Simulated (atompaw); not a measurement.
Building the PAW (atompaw) potential for hydrogen (PBE, scalar-relativistic).

The input file (atompaw 4.2.0.5):

```
H 1
GGA-PBE scalarrelativistic loggrid 1500 logderivrange -2 5 176
1 0 0 0 0 0
1 0 1
0 0 0
v
0
1.20 1.05 0.80 0.70
y
4.2
n
custom polynom2 7 10 vanderbiltortho besselshape
bessel
1.20
1.20
PWSCFOUT
UPFDX 0.0125d0 UPFXMIN -7.d0 UPFZMESH 1.d0
END
```

Command:

```bash
atompaw < H.input > H.log
```

Output (summary file):

```
Completed calculations for H (AE)

 Exchange-correlation type: GGA, Perdew-Burke-Ernzerhof

 Radial integration grid is logarithmic
 r0 =   6.3033849E-03 h =   6.3033849E-03   n =      1500 rmax =   8.0000000E+01

 Scalar relativistic calculation

 AEatom converged in  19 iterations
   nz     =   1.00
   delta  =       3.489477970278E-18

 All Electron Orbital energies:
  n  l      occupancy      energy
  1  0      1.0000000E+00 -4.7720390E-01

 Total energy
   Total                    :       -0.91786924245381

 ---
 Completed calculations for H (SC)

 Exchange-correlation type: GGA, Perdew-Burke-Ernzerhof

 Radial integration grid is logarithmic
 r0 =   6.3033849E-03 h =   6.3033849E-03   n =      1500 rmax =   8.0000000E+01

 Scalar relativistic calculation

 SCatom converged in   1 iterations
   nz     =   1.00
   delta  =       3.609819067908E-20

 Valence Electron Orbital energies:
  n  l      occupancy      energy
   1  0      1.0000000E+00 -4.7720390E-01

 Total energy
   Total                    :       -0.91786924245381
   Valence                  :       -0.91786924245381

 PAW parameters:
       lmax =            0
         rc =    1.1957738572326919
        irc =          834
   rc_shape =    1.0467353449525274
    rc_vloc =   0.79672474328991139
    rc_core =   0.69716199195530770
   Vloc: truncated form - Vps(r)=A.sin(qr)/r for r<rc
   Projector type: improved polynomial pseudization + Vanderbilt ortho.
   Bessel compensation charge shape zeroed at   1.0467E+00

 Number of basis functions     2
 No.   n  nodes  l      Energy         Cp coeff         Occ
  1    1    0    0   -0.4772039E+00  0.3015221E+03  0.1000000E+01
  2  999    1    0    0.4200000E+01  0.8791164E+01  0.0000000E+00

 Eigenvalues of overlap operator (in the basis of projectors):
    1        3.73642899E-01
    2        6.96388977E+01

 Orbital leakage outside PAW augmentation regions
   orb  is_core?  %out_of_sphere
   1 0    F          60.99

 Summary of PAW energies
   Total valence energy     :     -0.91787478257352
   Smooth energy            :      1.03635225087783
   One center               :     -1.95422703345135
   Smooth kinetic           :      0.72557680080956
   Vloc energy              :      0.03072209412659
   Smooth exch-corr         :     -0.45336580345196
   One-center xc            :     -0.04936398555515
```

The run took about 0.16 s on one core of a shared server CPU.
